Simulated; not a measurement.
Born–Oppenheimer molecular dynamics of C2H4AlNOS (10 atoms, charge 0, multiplicity 1). It starts from a relaxed structure.

These are results of an electronic-structure code, RKS r2SCAN/STO-3G, not measurements.

```
ensemble        : NVT, Nosé–Hoover chain
time step       : 0.5 fs
steps asked     : 250
set temperature : 1000 K
thermostat      : time constant 100 fs, chain length 3 (defaults)
seed            : 721285
```

Frames 1 fs apart, positions in Å, forces in eV/Å.

Velocities at 75.0 fs (Å/ps):

```
N 5.09 0.72 -0.07
C -0.97 1.16 -2.53
O -5.31 3.26 2.48
C -2.00 -8.73 1.91
Al 0.73 2.29 -4.27
S -0.27 -0.23 2.66
H 0.12 4.43 -42.40
H 6.98 -7.03 -8.79
H 15.01 -31.60 -19.03
H 15.78 8.64 68.84
```

```xyz
10
Properties=species:S:1:pos:R:3:forces:R:3 time_fs=75.0 energy_less_start_eV=0.584 T=591
N 0.077 0.626 2.474 1.34 0.90 1.74
C 0.138 0.489 1.177 -1.18 0.22 -1.41
O -0.821 -0.528 0.761 0.67 0.04 -1.44
C -0.426 -1.126 -0.596 -0.73 -3.22 1.36
Al 0.553 0.144 -1.593 0.75 0.30 0.87
S 0.880 1.624 -0.118 -0.18 -1.00 0.33
H 0.751 1.438 2.799 -0.89 -0.76 -0.76
H -1.353 -1.432 -1.185 0.24 0.70 1.04
H -0.026 -2.220 -0.296 -0.18 2.64 -0.96
H 1.124 -0.038 -2.931 0.16 0.17 -0.75
10
Properties=species:S:1:pos:R:3:forces:R:3 time_fs=76.0 energy_less_start_eV=0.642 T=540
N 0.082 0.627 2.474 1.04 0.55 1.23
C 0.136 0.490 1.173 -1.29 0.07 -1.26
O -0.826 -0.524 0.763 0.76 -0.19 -1.63
C -0.428 -1.136 -0.594 -0.32 -2.90 1.20
Al 0.554 0.146 -1.597 0.02 0.31 2.49
S 0.880 1.623 -0.115 -0.20 -1.02 0.26
H 0.747 1.439 2.753 -0.48 -0.27 -0.34
H -1.345 -1.436 -1.189 0.03 0.62 1.00
H -0.012 -2.238 -0.319 -0.33 2.84 -0.77
H 1.141 -0.029 -2.867 0.79 -0.02 -2.18
10
Properties=species:S:1:pos:R:3:forces:R:3 time_fs=77.0 energy_less_start_eV=0.649 T=538
N 0.089 0.629 2.476 0.56 -0.02 0.56
C 0.134 0.492 1.169 -1.41 -0.11 -0.99
O -0.831 -0.521 0.764 0.85 -0.40 -1.74
C -0.430 -1.148 -0.590 0.05 -1.93 0.96
Al 0.555 0.148 -1.600 -0.60 0.25 3.62
S 0.879 1.623 -0.112 -0.22 -1.00 0.20
H 0.739 1.438 2.704 0.11 0.45 0.13
H -1.337 -1.434 -1.184 -0.34 0.46 0.80
H -0.001 -2.230 -0.350 -0.28 2.45 -0.43
H 1.166 -0.020 -2.824 1.28 -0.14 -3.11
10
Properties=species:S:1:pos:R:3:forces:R:3 time_fs=78.0 energy_less_start_eV=0.568 T=619
N 0.095 0.630 2.477 0.15 -0.52 -0.07
C 0.130 0.493 1.165 -1.50 -0.27 -0.64
O -0.835 -0.518 0.764 0.93 -0.59 -1.77
C -0.433 -1.162 -0.586 0.21 -0.27 0.63
Al 0.555 0.151 -1.602 -0.78 0.05 3.70
S 0.879 1.622 -0.109 -0.23 -0.97 0.15
H 0.732 1.441 2.656 0.62 1.09 0.50
H -1.332 -1.427 -1.171 -0.76 0.25 0.52
H 0.008 -2.199 -0.385 0.04 1.37 0.03
H 1.203 -0.012 -2.810 1.31 -0.14 -3.04
10
Properties=species:S:1:pos:R:3:forces:R:3 time_fs=79.0 energy_less_start_eV=0.470 T=717
N 0.102 0.631 2.479 0.09 -0.56 -0.52
C 0.125 0.494 1.159 -1.52 -0.39 -0.29
O -0.839 -0.516 0.763 1.00 -0.77 -1.75
C -0.435 -1.176 -0.581 -0.08 2.02 0.20
Al 0.556 0.153 -1.603 -0.43 -0.24 2.81
S 0.878 1.621 -0.106 -0.25 -0.92 0.10
H 0.730 1.454 2.612 0.75 1.23 0.69
H -1.334 -1.418 -1.152 -1.05 0.04 0.25
H 0.017 -2.155 -0.420 0.68 -0.39 0.54
H 1.252 -0.005 -2.824 0.81 -0.02 -2.04
10
Properties=species:S:1:pos:R:3:forces:R:3 time_fs=80.0 energy_less_start_eV=0.470 T=724
N 0.109 0.632 2.480 0.42 -0.03 -0.80
C 0.119 0.494 1.153 -1.45 -0.43 0.05
O -0.842 -0.514 0.761 1.06 -0.93 -1.68
C -0.438 -1.189 -0.576 -0.81 4.30 -0.25
Al 0.556 0.156 -1.602 0.19 -0.53 1.51
S 0.878 1.619 -0.103 -0.25 -0.86 0.06
H 0.735 1.479 2.575 0.41 0.76 0.74
H -1.346 -1.409 -1.131 -1.05 -0.15 0.12
H 0.033 -2.114 -0.450 1.44 -2.26 0.94
H 1.310 0.001 -2.858 0.05 0.13 -0.68
10
Properties=species:S:1:pos:R:3:forces:R:3 time_fs=81.0 energy_less_start_eV=0.530 T=673
N 0.116 0.633 2.481 0.91 0.76 -1.02
C 0.112 0.495 1.148 -1.30 -0.39 0.39
O -0.844 -0.512 0.757 1.08 -1.06 -1.57
C -0.441 -1.198 -0.572 -1.33 5.27 -0.58
Al 0.556 0.158 -1.601 0.79 -0.74 0.31
S 0.877 1.617 -0.100 -0.26 -0.79 0.02
H 0.745 1.511 2.545 -0.12 -0.04 0.74
H -1.368 -1.401 -1.109 -0.73 -0.32 0.14
H 0.062 -2.094 -0.471 1.65 -2.93 1.05
H 1.367 0.009 -2.898 -0.69 0.23 0.51
10
Properties=species:S:1:pos:R:3:forces:R:3 time_fs=82.0 energy_less_start_eV=0.568 T=640
N 0.124 0.634 2.481 1.26 1.44 -1.22
C 0.104 0.495 1.142 -1.09 -0.28 0.72
O -0.846 -0.511 0.753 1.06 -1.15 -1.40
C -0.445 -1.203 -0.567 -1.05 4.40 -0.75
Al 0.557 0.160 -1.600 1.23 -0.85 -0.55
S 0.876 1.615 -0.097 -0.26 -0.73 -0.03
H 0.753 1.542 2.521 -0.57 -0.77 0.73
H -1.397 -1.396 -1.085 -0.21 -0.47 0.23
H 0.106 -2.102 -0.482 0.87 -1.88 0.93
H 1.419 0.019 -2.934 -1.23 0.28 1.35
10
Properties=species:S:1:pos:R:3:forces:R:3 time_fs=83.0 energy_less_start_eV=0.637 T=579
N 0.133 0.636 2.481 1.34 1.77 -1.42
C 0.094 0.495 1.137 -0.83 -0.13 1.02
O -0.847 -0.511 0.749 1.00 -1.19 -1.19
C -0.450 -1.205 -0.564 -0.28 2.76 -0.85
Al 0.558 0.162 -1.599 1.47 -0.88 -1.07
S 0.876 1.613 -0.094 -0.27 -0.67 -0.08
H 0.755 1.567 2.505 -0.78 -1.20 0.71
H -1.428 -1.395 -1.060 0.33 -0.58 0.31
H 0.159 -2.126 -0.484 -0.41 -0.16 0.73
H 1.459 0.032 -2.958 -1.57 0.29 1.83
10
Properties=species:S:1:pos:R:3:forces:R:3 time_fs=84.0 energy_less_start_eV=0.740 T=486
N 0.143 0.639 2.479 1.13 1.70 -1.57
C 0.084 0.494 1.133 -0.55 0.05 1.29
O -0.847 -0.511 0.743 0.92 -1.17 -0.93
C -0.455 -1.204 -0.561 0.43 1.43 -0.92
Al 0.559 0.164 -1.599 1.54 -0.88 -1.28
S 0.875 1.610 -0.091 -0.28 -0.63 -0.13
H 0.751 1.580 2.495 -0.74 -1.26 0.67
H -1.457 -1.400 -1.030 0.75 -0.66 0.31
H 0.208 -2.153 -0.480 -1.49 1.18 0.57
H 1.484 0.047 -2.964 -1.72 0.25 2.00
10
Properties=species:S:1:pos:R:3:forces:R:3 time_fs=85.0 energy_less_start_eV=0.782 T=449
N 0.153 0.644 2.476 0.65 1.20 -1.67
C 0.074 0.494 1.130 -0.25 0.23 1.50
O -0.847 -0.512 0.737 0.82 -1.11 -0.63
C -0.460 -1.203 -0.558 0.89 0.65 -0.95
Al 0.562 0.165 -1.599 1.43 -0.85 -1.21
S 0.874 1.607 -0.088 -0.30 -0.60 -0.20
H 0.740 1.582 2.492 -0.44 -0.91 0.60
H -1.478 -1.411 -0.999 0.99 -0.69 0.21
H 0.243 -2.169 -0.470 -2.11 1.88 0.44
H 1.493 0.065 -2.951 -1.69 0.19 1.91
10
Properties=species:S:1:pos:R:3:forces:R:3 time_fs=86.0 energy_less_start_eV=0.709 T=523
N 0.165 0.649 2.472 -0.04 0.32 -1.70
C 0.063 0.494 1.128 0.05 0.41 1.62
O -0.847 -0.514 0.730 0.71 -0.99 -0.28
C -0.465 -1.200 -0.557 1.15 0.34 -0.94
Al 0.564 0.166 -1.599 1.13 -0.79 -0.85
S 0.873 1.605 -0.085 -0.32 -0.58 -0.28
H 0.724 1.575 2.494 0.05 -0.20 0.52
H -1.490 -1.429 -0.964 1.02 -0.69 0.02
H 0.259 -2.167 -0.455 -2.28 2.06 0.35
H 1.486 0.085 -2.920 -1.46 0.12 1.53
```

Of the whole run (125 fs, mean temperature of the second half 612 K): The conserved energy stayed within 0.93 meV per atom of its start (net change 0.44 meV per atom), so the integration is sound. The mean temperature of the second half is 39 % below the set value. A run of 0.12 ps of so small a system gives no equilibrium averages. Limits of this set-up: minimal basis.

The run took 8.6 min on 1 thread of Intel(R) Xeon(R) Platinum 8488C (Sapphire Rapids), with other jobs on the host, peak memory 0.12 GiB.
